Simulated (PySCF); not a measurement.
```xyz
9

B      1.5644     0.1790     0.0274
C      0.0515     0.1513    -0.1780
C     -1.3060    -0.3104     0.1741
O      0.3316     0.9452    -1.1076
H      2.0301     0.9974     0.7713
H      2.2392    -0.6262    -0.5526
H     -1.5087    -0.0474     1.2244
H     -2.0707     0.1217    -0.4850
H     -1.3313    -1.4105     0.1261
```

Charge 0, multiplicity 1.

Q: Give the Mulliken and meta-Löwdin atomic charges from PBE-D3(BJ)/def2-TZVP (PySCF).

A: 
```csv
atom,Mulliken (e),meta-Löwdin (e)
B1,-0.21,-0.16
C2,0.29,0.32
C3,-0.32,-0.38
O4,-0.21,-0.28
H5,0.00,0.03
H6,0.00,0.03
H7,0.15,0.16
H8,0.13,0.14
H9,0.15,0.16
```
